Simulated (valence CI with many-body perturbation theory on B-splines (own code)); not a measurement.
Results of a calculation; reference values are marked as such.
**Level structure of Cn⁹⁸⁺**

Level of theory: valence CI with perturbative core correlation (CI+MBPT): four valence electrons over a frozen Dirac-Fock core [Ne], radial functions for each j: 11 s, 11 p, 9 d, 7 f, 5 g, 2 h, 1 i, with the one-electron correlation potential Σ1, the two-electron term Σ2, the three-electron term Σ3, Breit, model QED; selected CI, second order for the rest (own B-spline code, finite nucleus).

The last digits are not significant, and no measured levels were compared; by estimate large intervals hold to a few tenths of a per cent, small ones and those within an open d or f shell to about a per cent. The start configuration was taken from a lighter ion of the sequence.

Levels 1 to 45 of 79, with energies above the lowest level, (3s^2 3p1/2^2) J=0. "Leading %" is the weight of the configuration and term that name the level; weights of strongly mixed levels are sums over their largest components and can fall short. In the jj column 3d3/2^4 stands for four electrons in 3d with j = 3/2.

| No. | Configuration | Term | J | E (eV) | Leading % | Leading jj | Second component |
| --- | --- | --- | --- | --- | --- | --- | --- |
| 1 | 3s²3p² | ³P | 0 | 0.0 | 67 | 3s^2 3p1/2^2 (100 %) | 33 % 3s²3p² ¹S |
| 2 | 3s²3p² | ³P | 1 | 2982.7 | 100 | 3s^2 3p1/2 3p3/2 (100 %) |  |
| 3 | 3s²3p² | ¹D | 2 | 2995.4 | 66 | 3s^2 3p1/2 3p3/2 (100 %) | 34 % 3s²3p² ³P |
| 4 | 3s3p³ | ³P° | 2 | 3313.4 | 48 | 3s 3p1/2^2 3p3/2 (97 %) | 23 % 3s3p³ ⁵S° |
| 5 | 3s3p³ | ¹P° | 1 | 3348.8 | 23 | 3s 3p1/2^2 3p3/2 (70 %) | 20 % 3s3p³ ³D° |
| 6 | 3s²3p3d | ³F° | 2 | 3355.5 | 73 | 3s^2 3p1/2 3d3/2 (97 %) | 19 % 3s²3p3d ¹D° |
| 7 | 3s²3p3d | ³D° | 1 | 3450.4 | 36 | 3s^2 3p1/2 3d3/2 (70 %) | 23 % 3s²3p3d ¹P° |
| 8 | 3s3p²3d | ³D | 1 | 3695.8 | 49 | 3s 3p1/2^2 3d3/2 (100 %) | 33 % 3s3p²3d ⁵F |
| 9 | 3s3p²3d | ³D | 2 | 3709.8 | 30 | 3s 3p1/2^2 3d3/2 (100 %) | 16 % 3s3p²3d ³F |
| 10 | 3s²3p3d | ³P° | 2 | 3935.7 | 48 | 3s^2 3p1/2 3d5/2 (100 %) | 35 % 3s²3p3d ³D° |
| 11 | 3s²3p3d | ³F° | 3 | 3940.8 | 46 | 3s^2 3p1/2 3d5/2 (100 %) | 32 % 3s²3p3d ¹F° |
| 12 | 3s3p²3d | ³D | 3 | 4267.8 | 40 | 3s 3p1/2^2 3d5/2 (100 %) | 16 % 3s3p²3d ⁵D |
| 13 | 3s3p²3d | ³D | 2 | 4294.6 | 27 | 3s 3p1/2^2 3d5/2 (100 %) | 23 % 3s3p²3d ³F |
| 14 | 3s²3p² | ³P | 2 | 5996.8 | 66 | 3s^2 3p3/2^2 (99 %) | 33 % 3s²3p² ¹D |
| 15 | 3s²3p² | ¹S | 0 | 6031.3 | 66 | 3s^2 3p3/2^2 (99 %) | 33 % 3s²3p² ³P |
| 16 | 3s3p³ | ³D° | 2 | 6275.1 | 50 | 3s 3p1/2 3p3/2^2 (94 %) | 43 % 3s3p³ ⁵S° |
| 17 | 3s3p³ | ³D° | 3 | 6309.0 | 95 | 3s 3p1/2 3p3/2^2 (95 %) |  |
| 18 | 3s3p³ | ³P° | 0 | 6321.0 | 77 | 3s 3p1/2 3p3/2^2 (77 %) | 22 % 3s²3p3d ³P° |
| 19 | 3s3p³ | ¹D° | 2 | 6341.8 | 46 | 3s 3p1/2 3p3/2^2 (60 %) | 20 % 3s²3p3d ³D° |
| 20 | 3s3p³ | ³P° | 1 | 6348.0 | 22 | 3s 3p1/2 3p3/2^2 (68 %) | 19 % 3s3p³ ³S° |
| 21 | 3s3p³ | ³P° | 1 | 6374.8 | 36 | 3s 3p1/2 3p3/2^2 (99 %) | 25 % 3s3p³ ³S° |
| 22 | 3s²3p3d | ³F° | 3 | 6407.5 | 50 | 3s^2 3p3/2 3d3/2 (95 %) | 38 % 3s²3p3d ¹F° |
| 23 | 3s²3p3d | ³P° | 0 | 6429.6 | 77 | 3s^2 3p3/2 3d3/2 (77 %) | 22 % 3s3p³ ³P° |
| 24 | 3s²3p3d | ³P° | 1 | 6429.7 | 36 | 3s^2 3p3/2 3d3/2 (67 %) | 27 % 3s²3p3d ³D° |
| 25 | 3s3p³ | ¹D° | 2 | 6432.2 | 31 | 3s^2 3p3/2 3d3/2 (54 %) | 30 % 3s²3p3d ³D° |
| 26 | 3s3p²3d | ⁵F | 2 | 6629.8 | 36 | 3s 3p1/2 3p3/2 3d3/2 (89 %) | 16 % 3s3p²3d ³F |
| 27 | 3s3p²3d | ⁵D | 0 | 6638.2 | 77 | 3s 3p1/2 3p3/2 3d3/2 (97 %) | 14 % 3s3p²3d ³P |
| 28 | 3s3p²3d | ⁵D | 1 | 6641.4 | 47 | 3s 3p1/2 3p3/2 3d3/2 (100 %) | 24 % 3s3p²3d ⁵F |
| 29 | 3s3p²3d | ⁵F | 3 | 6651.1 | 38 | 3s 3p1/2 3p3/2 3d3/2 (100 %) | 36 % 3s3p²3d ³F |
| 30 | 3s3p²3d | ³G | 4 | 6680.7 | 34 | 3s 3p1/2 3p3/2 3d3/2 (99 %) | 24 % 3s3p²3d ¹G |
| 31 | 3p⁴ | ³P | 2 | 6683.8 | 33 | 3p1/2^2 3p3/2^2 (50 %) | 17 % 3p⁴ ¹D |
| 32 | 3s3p²3d | ³F | 2 | 6701.9 | 49 | 3s 3p1/2 3p3/2 3d3/2 (83 %) | 11 % 3s²3d² ³F |
| 33 | 3p⁴ | ¹S | 0 | 6711.5 | 36 | 3p1/2^2 3p3/2^2 (55 %) | 19 % 3p⁴ ³P |
| 34 | 3s3p²3d | ¹F | 3 | 6720.1 | 28 | 3s 3p1/2 3p3/2 3d3/2 (100 %) | 25 % 3s3p²3d ³G |
| 35 | 3s3p²3d | ³D | 1 | 6730.4 | 29 | 3s 3p1/2 3p3/2 3d3/2 (100 %) | 13 % 3s3p²3d ⁵F |
| 36 | 3s3p²3d | ³F | 3 | 6733.2 | 26 | 3s 3p1/2 3p3/2 3d3/2 (100 %) | 21 % 3s3p²3d ³G |
| 37 | 3s3p²3d | ³D | 1 | 6735.5 | 33 | 3s 3p1/2 3p3/2 3d3/2 (100 %) | 24 % 3s3p²3d ⁵P |
| 38 | 3s3p²3d | ³D | 2 | 6745.3 | 17 | 3s 3p1/2 3p3/2 3d3/2 (82 %) | 12 % 3p⁴ ³P |
| 39 | 3s²3d² | ³F | 2 | 6780.0 | 22 | 3s 3p1/2 3p3/2 3d3/2 (49 %) | 19 % 3s3p²3d ³F |
| 40 | 3s3p²3d | ³D | 1 | 6788.5 | 34 | 3s 3p1/2 3p3/2 3d3/2 (100 %) | 28 % 3s3p²3d ¹P |
| 41 | 3s²3d² | ³P | 0 | 6795.2 | 24 | 3s^2 3d3/2^2 (37 %) | 23 % 3p⁴ ¹S |
| 42 | 3s²3d² | ³F | 2 | 6848.3 | 34 | 3s^2 3d3/2^2 (48 %) | 15 % 3s3p²3d ³F |
| 43 | 3s²3d² | ³P | 0 | 6891.8 | 35 | 3s^2 3d3/2^2 (56 %) | 31 % 3s3p²3d ³P |
| 44 | 3s²3p3d | ³F° | 4 | 6911.5 | 99 | 3s^2 3p3/2 3d5/2 (99 %) |  |
| 45 | 3s²3p3d | ¹D° | 2 | 6930.4 | 45 | 3s^2 3p3/2 3d5/2 (99 %) | 42 % 3s²3p3d ³P° |

The ionisation energy to 3s²3p ²P°1/2 of the next ion comes out as 19338 eV. All 79 levels together are meant to be complete up to 7523.1 eV.

The run behind this took 3.1 min of wall time on one thread of Arm Neoverse V2. The host was shared with other jobs.
